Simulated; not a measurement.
The numbers below are computed, except where a source is named.
Q: These are the eigenvalues of the occupied orbitals of an atom or ion with whole-number occupations (Ry). Code: a radial shooting solver on a logarithmic mesh with Libxc functionals. Model: scalar-relativistic Kohn-Sham, PBE, spin-polarised, spherical densities, finite nucleus; Fermi nuclear charge, rms radius of each element as measured or else 0.836 A^(1/3) + 0.57 fm.

1s down: -10754.52
1s up: -10754.52
2s up: -2093.545
2s down: -2093.542
2p up: -1676.626
2p down: -1676.622
3s up: -550.1357
3s down: -550.0540
3p up: -436.8030
3p down: -436.7154
3d up: -352.2769
3d down: -352.2073
4s up: -153.5332
4s down: -153.4822
4p up: -116.6429
4p down: -116.6011
4d up: -84.43367
4d down: -84.38614
4f up: -52.10139
4f down: -52.02417
5s up: -41.84576
5s down: -41.60508
5p up: -29.93937
5p down: -29.63750
5d up: -18.75160
5d down: -18.41305
6s up: -11.99509
6s down: -11.73492
6p up: -8.72938
6p down: -8.54767
5f up: -8.29076
5f down: -7.96212

Which element is it, and in what charge state? The configuration may be excited. Open shells, if any, are filled with parallel spins first.

A: Z = 101, mendelevium, charge +7: Md7+ in [Rn] 5f8. The list shows which subshells hold electrons but not how many an open one holds; the 1s level, -5377.3 hartree, gives Z - s = 103.7 by -(Z - s)^2/2, which with screening and relativity narrows Z to a few neighbours, and the depths of the outer levels then fix element, charge and occupations together.

Timing: the calculation behind this needed 0.31 s on one thread (processor not recorded).
